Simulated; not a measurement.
The caesium ion Cs+, configuration [Xe]. Method: scalar-relativistic Kohn-Sham, RPBE, spin-polarised, spherical densities, finite nucleus; Fermi nuclear charge, rms radius 4.8041 fm; computed with a radial shooting solver on a logarithmic mesh with Libxc functionals.

X-ray form factor f0, the Fourier transform of the density (f0(0) = 54):

sin(theta)/lambda (1/angstrom)  f0 (electrons)
0.05                                    53.090
0.1                                     50.655
0.15                                    47.379
0.2                                     43.935
0.25                                    40.733
0.3                                     37.908
0.4                                     33.235
0.5                                     29.382
0.6                                     26.075
0.8                                     21.067
1                                       17.881
1.25                                    15.152
1.5                                     12.813
2                                        8.857

The calculation behind this took 0.23 s on one thread (processor not recorded).
